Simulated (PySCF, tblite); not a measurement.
Isomers of C4H15PSi3. Computed with GFN2-xTB (tblite): harmonic, unscaled wavenumbers at the GFN2-xTB geometry, gas phase. The method is semi-empirical: single wavenumbers can be off by several per cent or more. Modes of hydrogen on phosphorus and silicon can be 10 to 20 % off. One conformer each.

Electronic energies: PBE0/pcSseg-1 single points on the GFN2-xTB geometries (PySCF, gas phase).

```tsv
SMILES	electronic energy, lowest = 0 (kcal/mol)
C[C@@H]1[SiH2]C[SiH2]C[Si@@H]1P	0.6
[SiH3]C[Si@H](P)[SiH2]C1CC1	42.3
C=CC[Si@@H](P)C([SiH3])[SiH3]	40.0
C=CC[SiH2][Si@@H](P)C[SiH3]	41.4
C[C@@H]1[SiH2]C[SiH2]C[Si@H]1P	0.0
P[SiH2][SiH2][SiH2]C1CCC1	48.2
```

Problem. How do GFN2-xTB zero-point energies change the relative energies?

Solution. 
| SMILES | ZPE (kcal/mol) | of it from modes above 1550 cm⁻¹ | electronic (kcal/mol) | with ZPE, lowest = 0 (kcal/mol) | lowest mode (cm⁻¹) | rings |
| --- | --- | --- | --- | --- | --- | --- |
| C[C@@H]1[SiH2]C[SiH2]C[Si@H]1P | 105.4 | 56.5 | 0.0 | 0.0 | 49 | 1 |
| C[C@@H]1[SiH2]C[SiH2]C[Si@@H]1P | 105.4 | 56.5 | 0.6 | 0.5 | 54 | 1 |
| C=CC[Si@@H](P)C([SiH3])[SiH3] | 100.4 | 57.4 | 40.0 | 35.1 | 24 | 0 |
| C=CC[SiH2][Si@@H](P)C[SiH3] | 102.0 | 58.2 | 41.4 | 37.9 | 12 | 0 |
| [SiH3]C[Si@H](P)[SiH2]C1CC1 | 103.0 | 56.0 | 42.3 | 39.8 | 8 | 1 |
| P[SiH2][SiH2][SiH2]C1CCC1 | 104.5 | 55.3 | 48.2 | 47.2 | 7i | 1 |

The zero-point energies span 5.0 kcal/mol, from `C=CC[Si@@H](P)C([SiH3])[SiH3]` to `C[C@@H]1[SiH2]C[SiH2]C[Si@H]1P`. Slightly imaginary modes are left out of the zero-point energy: `P[SiH2][SiH2][SiH2]C1CCC1` 6.7i cm⁻¹. The order is unchanged.

Problem. And how do the electronic energies of GFN2-xTB itself compare?

Solution. `C[C@@H]1[SiH2]C[SiH2]C[Si@H]1P` 0.0; `C[C@@H]1[SiH2]C[SiH2]C[Si@@H]1P` 0.1; `C=CC[Si@@H](P)C([SiH3])[SiH3]` 18.0; `C=CC[SiH2][Si@@H](P)C[SiH3]` 23.3; `[SiH3]C[Si@H](P)[SiH2]C1CC1` 18.5; `P[SiH2][SiH2][SiH2]C1CCC1` 13.8 kcal/mol, lowest = 0. Against the energies above, taken from the same isomer `C[C@@H]1[SiH2]C[SiH2]C[Si@H]1P`, the largest difference is 34.4 kcal/mol.

Wall times with 23 atoms in the input: PBE0/pcSseg-1 NMR shielding in PySCF (6 runs), 2.5 to 3.2 min each. They ran on one thread of Intel Xeon at 2.5 GHz. Each time covers all that its run computed. The hosts were shared, so the times are rough.
